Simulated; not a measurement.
Results of a calculation; reference values are marked as such.
Excited configurations of Np70+: one electron is placed in a higher orbital outside [Ar] 3d4. The ground configuration is [Ar] 3d5. Level of theory: Dirac Kohn-Sham, PBE, spin-unpolarised, spherical densities, point nucleus; open shells are shared between the two j in proportion to 2j + 1 (a radial shooting solver on a logarithmic mesh with Libxc functionals). Excitation = E - E(ground); binding = E(ion) - E, where the ion is the core of charge +71; n* = 71/sqrt(2 binding) in atomic units. These energies are relativistic, and a one-electron ion of charge +71 with no core already has n* below n in this formula (Dirac formula, point nucleus, mean over j: 4p 3.931, 4d 3.971, 5d 4.966, 5f 4.982, 6d 5.963, 6f 5.978, 7s 6.870, 7d 6.960, 7f 6.976). The quantum defect is therefore taken as that value minus n*, so that it holds no relativistic shift of the bare ion. Eigenvalue and <r> are those of j = l + 1/2.

4p: excitation (eV) 3565.2; binding (eV) 5021.3; quantum defect 0.236; eigenvalue (eV) -4849.0; <r> (bohr) 0.2828
4d: excitation (eV) 3925.8; binding (eV) 4660.7; quantum defect 0.135; eigenvalue (eV) -4583.8; <r> (bohr) 0.2713
5d: excitation (eV) 5650.7; binding (eV) 2935.7; quantum defect 0.132; eigenvalue (eV) -2897.2; <r> (bohr) 0.4543
5f: excitation (eV) 5757.8; binding (eV) 2828.7; quantum defect 0.058; eigenvalue (eV) -2798.1; <r> (bohr) 0.4277
6d: excitation (eV) 6568.3; binding (eV) 2018.1; quantum defect 0.133; eigenvalue (eV) -1994.1; <r> (bohr) 0.6789
6f: excitation (eV) 6626.6; binding (eV) 1959.9; quantum defect 0.063; eigenvalue (eV) -1940.7; <r> (bohr) 0.6552
7s: excitation (eV) 6986.6; binding (eV) 1599.8; quantum defect 0.322; eigenvalue (eV) -1589.7; <r> (bohr) 0.9054
7d: excitation (eV) 7114.2; binding (eV) 1472.2; quantum defect 0.135; eigenvalue (eV) -1456.4; <r> (bohr) 0.9457
7f: excitation (eV) 7150.0; binding (eV) 1436.4; quantum defect 0.066; eigenvalue (eV) -1423.9; <r> (bohr) 0.9251

The Delta-SCF ionisation energy is 8586.4 eV (NIST Atomic Spectra Database: 8480 eV, theoretical). Self-interaction in the functional shifts the binding energies and quantum defects, so they are the method's values and not measured ones. Spin polarisation and multiplet splitting are left out, so open shells lie too high by an amount that depends on their filling. Sharing an open shell by 2j + 1 raises it above the true ground level by a part of the spin-orbit splitting, which enters the differences from NIST.

Beside tabulated values, note that spin-unpolarised runs miss the spin-polarisation part of the exchange energy of open shells.

Cost: 11 timed runs behind this needed 0.1 to 0.13 s of wall time each (median 0.12 s), on one thread (processor not recorded).
